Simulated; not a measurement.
Values are calculated unless marked as measured or tabulated.
Species: Np48+. Configuration: [Kr] 4d9.

Level of theory: Dirac Kohn-Sham, PBE, spin-unpolarised, spherical densities, point nucleus; open shells fill j = l - 1/2 first (a radial shooting solver on a logarithmic mesh with Libxc functionals).

Energy parts (hartree):
part                       energy
total                 -27328.7585
kinetic                34098.4807
electron-nucleus      -66978.0178
Hartree                 5944.4874
exchange-correlation    -393.7087

Orbitals (lengths in bohr, moments of r in powers of bohr; r(max) is where P^2 peaks):
orbital  occ.  eigenvalue (hartree)      <r^2>      <r>       <r^4>    r(max)  small-component weight
1s1/2       2             -4454.976  0.0002534  0.01342   1.843e-07  0.007950                1.31e-01
2s1/2       2             -903.7207   0.003727  0.05554  0.00002488   0.04771                3.09e-02
2p1/2       2             -874.4345   0.002565  0.04493  0.00001421   0.03397                3.10e-02
2p3/2       4             -725.8923   0.003728  0.05530  0.00002732   0.04304                2.61e-02
3s1/2       2             -290.4142    0.02378   0.1437   0.0008548    0.1344                1.08e-02
3p1/2       2             -277.3846    0.02133   0.1349   0.0007224    0.1244                1.07e-02
3p3/2       4             -242.4461    0.02714   0.1529    0.001143    0.1420                9.32e-03
3d3/2       4             -222.3304    0.02030   0.1317   0.0007150    0.1092                9.16e-03
3d5/2       6             -215.2723    0.02182   0.1370   0.0008137    0.1138                8.81e-03
4s1/2       2             -127.6266    0.09816   0.2950     0.01349    0.2891                4.53e-03
4p1/2       2             -121.7994    0.09612   0.2907     0.01318    0.2839                4.44e-03
4p3/2       4             -110.8408     0.1152   0.3188     0.01875    0.3132                3.97e-03
4d3/2       4             -101.8958     0.1080   0.3069     0.01716    0.2967                3.80e-03
4d5/2       5             -99.70626     0.1133   0.3146     0.01878    0.3045                3.69e-03
5s1/2       0             -70.87736     0.2991   0.5173      0.1199    0.5291                2.30e-03
5p1/2       0             -68.10824     0.3026   0.5192      0.1238    0.5311                2.25e-03
5p3/2       0             -63.60188     0.3471   0.5563      0.1620    0.5728                2.08e-03

The highest occupied level is 4d5/2 at -2713.1 eV. The density falls to 0.001 e/bohr^3 at r = 0.89 bohr. For comparison, the ionisation energy in NIST's Atomic Spectra Database is 2745 eV (theoretical). In exact Kohn-Sham theory the highest level is minus the ionisation energy; the functional's error, spin-orbit coupling or QED terms that a run lacks, the filling of open shells and the uncertainty of a tabulated value can all part the two.

Beside tabulated values, note that spin-unpolarised runs miss the spin-polarisation part of the exchange energy of open shells.

Timing: the calculation behind this took 5.5 s (wall time) on one thread of Arm Neoverse N1. The host was shared with other jobs.
